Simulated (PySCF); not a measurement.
PySCF input:

```python
from pyscf import gto, scf, dft

mol = gto.M(
    atom='''
    Ge   -0.00000000    0.00000000   -0.00000000
    H    -0.88257558   -1.24273075   -0.02355332
    H    -0.63495431    1.38589484    0.00161732
    H     1.51752989   -0.14316410    0.02193600
    ''',
    basis='def2-tzvpd',
    charge=1,
    spin=0,
    verbose=4,
)

mf = dft.RKS(mol, xc='pw6b95').density_fit(auxbasis='def2-universal-jkfit')
mf.grids.level = 3
mf.conv_tol = 1e-9
mf.max_cycle = 100
mf.max_memory = 1500
mf.kernel()
if not mf.converged:
    mf = mf.newton()
    mf.kernel(mf.make_rdm1())
mf.analyze()
```

**Question.** What final total energy does it print?

**Answer.** -2079.45241 Eh (PW6B95/def2-TZVPD).
